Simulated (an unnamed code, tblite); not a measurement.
Complexes of Nb with 0 d electrons: gap (eV) at several levels, gas phase, relaxed structures; the unnamed code, xTB through tblite. Core potentials for Nb in the def2 sets, no spin–orbit coupling. Names give formal oxidation states. The structures are stationary points that may keep the symmetry of their start. Remarks come from the PBE and PBE0 runs and from stability tests at other levels; not every state was tested.

```tsv
species	state	geometry	GFN1-xTB	PBE-D4/def2-SVP	r2SCAN-D4/def2-TZVP	PBE0-D4/def2-SVP	PBE0-D4/def2-TZVP	remarks
NbSCl3	singlet	PBE-D4/def2-SVP	2.01	3.19	3.42	5.05	4.98	–
NbCpO(NMe2)2 (C9H17N2NbO)	singlet	r2SCAN-D4/def2-SVP	1.67	3.15	3.43	5.07	5.03	–
NbSe(OEt)3 (C6H15NbO3Se)	singlet	r2SCAN-D4/def2-SVP	2.08	3.67	3.93	5.45	5.39	–
NbSeCl3	singlet	PBE0-D4/def2-SVP	1.72	2.89	3.12	4.67	4.61	restricted SCF unstable in HF
```

Task: Estimate the column for GFN2-xTB.

Result: NbSCl3 2.36; NbCpO(NMe2)2 (C9H17N2NbO) 2.48; NbSe(OEt)3 (C6H15NbO3Se) 3.05; NbSeCl3 2.24.

Over the 4 species that have every level, the mean is 1.87 at GFN1-xTB, 2.53 at GFN2-xTB, 3.22 at PBE-D4/def2-SVP, 3.48 at r2SCAN-D4/def2-TZVP, 5.06 at PBE0-D4/def2-SVP, 5.00 at PBE0-D4/def2-TZVP. Orbital gaps grow with the share of exact exchange and aren't one observable across functionals.

The unnamed code was a development build.
